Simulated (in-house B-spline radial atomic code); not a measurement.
A calculation on Md IV (Md3+) (with a hole in an inner shell): its settings, and results tabulated from the run. Computed with a radial B-spline atomic code at the basis-set limit: Dirac-Hartree-Fock, average of the jj configuration, Fermi nucleus of rms radius 5.89206 fm.

In the input, a minus or plus after the letter marks the j = l - 1/2 or j = l + 1/2 subshell.

Command:
```bash
python run_scf.py task.json out
```
Settings (nuclear radius in fm, mass in u):
```
Z                101
configuration    1s2 2s2 2p6 3s2 3p6 3d10 4s2 4p-1 4p+4 4d10 4f14 5s2 5p6 5d10 5f13 6s2 6p6
hamiltonian      dirac
method           hf
spin_polarised   False
nucleus          fermi
rms_radius       5.89206
atomic_mass      258.09843
speed_of_light   137.035999084
```

Output (hartree, bohr):
```
 radial grid: 77 intervals, B-splines of order 8, outer radius 51.8919 bohr

 iter        energy (Eh)    residual
    1      -35709.995790    2.61e+00
    2      -35717.134361    5.24e-01
    3      -35723.954800    1.11e-01
    4      -35724.158929    4.29e-02
    5      -35724.185493    1.82e-02
    6      -35724.187527    1.09e-03
    7      -35724.187577    1.91e-04
    8      -35724.187580    1.58e-04
    9      -35724.187580    1.58e-05
   10      -35724.187580    2.31e-06
   11      -35724.187580    1.54e-07

 total energy                    -35724.18758
 kinetic                           46244.3625
 electron-nucleus                 -94415.3581
 electron-electron                 12446.8080

 first-order corrections (not in the total)
   Gaunt                            59.1012
   retardation                      -6.1511
   frequency dependence             -1.5905
   self-energy                      51.5239
   Uehling                         -15.0094
   Wichmann-Kroll                    0.8795
   recoil                            0.0411

 orbital      occ     eigenvalue          <r>       <r^2>       <1/r>       <r^4>     <1/r^2>       r_max    small
 1s1/2      2.000     -5393.5203    0.0118107 0.000198873     146.363 1.17289e-07       63553    0.006779  1.59e-01
 2s1/2      2.000     -1054.8154    0.0486308  0.00287895     37.8815 1.50892e-05     11075.8     0.04181  3.82e-02
 2p1/2      2.000     -1019.8902    0.0388285  0.00193963     37.8907 8.37598e-06     3680.35     0.02897  3.85e-02
 2p3/2      4.000      -793.3670    0.0503196  0.00309056     25.4082 1.88598e-05     890.286      0.0391  3.11e-02
 3s1/2      2.000      -279.1267     0.127193    0.018694     13.6152 0.000534248      2664.5      0.1187  1.33e-02
 3p1/2      2.000      -263.0108     0.118969    0.016669      13.514 0.000447918     926.446      0.1093  1.33e-02
 3p3/2      4.000      -209.1741     0.139292   0.0226043     10.2232 0.000802367     228.962       0.129  1.11e-02
 3d3/2      4.000      -184.5269     0.119602   0.0167977     10.1053  0.00049758     129.344     0.09858  1.10e-02
 3d5/2      6.000      -174.3372     0.125477   0.0183627     9.50809 0.000584502     111.271      0.1037  1.05e-02
 4s1/2      2.000       -77.7682     0.273808   0.0847776     5.83745   0.0102629     749.494      0.2629  5.00e-03
 4p1/2      1.000       -70.6484     0.271572   0.0841928     5.72117   0.0104344     259.596      0.2585  4.89e-03
 4p3/2      4.000       -55.5037     0.308108    0.107892     4.63264   0.0168806     66.2808      0.2946  4.14e-03
 4d3/2      4.000       -43.5870     0.301691    0.104835     4.45231   0.0167838     36.2556      0.2814  3.90e-03
 4d5/2      6.000       -41.1600     0.312134    0.111982     4.24774   0.0190653     31.3844      0.2914  3.73e-03
 4f5/2      6.000       -25.6831     0.294007    0.100174     4.00497   0.0172437       19.28      0.2425  3.36e-03
 4f7/2      8.000       -25.0253     0.298995    0.103421      3.9271   0.0182933     18.4462      0.2469  3.29e-03
 5s1/2      2.000       -19.5850     0.556678    0.346516     2.63896    0.167655     205.067      0.5333  1.72e-03
 5p1/2      2.000       -16.3493     0.572537    0.368754     2.54468    0.193781     69.9377      0.5443  1.65e-03
 5p3/2      4.000       -12.4647     0.650086    0.474508     2.11316    0.321066     17.6789      0.6141  1.33e-03
 5d3/2      4.000        -7.6933     0.708996    0.571363     1.89461     0.49279     8.73177      0.6479  1.11e-03
 5d5/2      6.000        -7.1040     0.735545    0.614671     1.80874    0.571226     7.48828      0.6702  1.04e-03
 5f5/2      5.571        -1.7411     0.976868     1.14306     1.34852     2.53637     3.11292      0.7739  6.15e-04
 5f7/2      7.429        -1.6481      1.00587     1.21582     1.30924     2.91288     2.91317      0.7895  5.84e-04
 6s1/2      2.000        -3.8300      1.22802     1.68762     1.10053     4.11857     41.8045       1.119  4.21e-04
 6p1/2      2.000        -2.7563      1.34317     2.02856    0.998018     6.08773     12.6728       1.203  3.57e-04
 6p3/2      4.000        -2.0769      1.58753     2.83159    0.812067     11.9154     2.92838       1.405  2.48e-04
```

Cost of the run: 1.9 s on 1 thread of Arm Neoverse V1 (shared host).

For the Dirac Hamiltonian the kinetic term is c α·p + (β - 1)c².
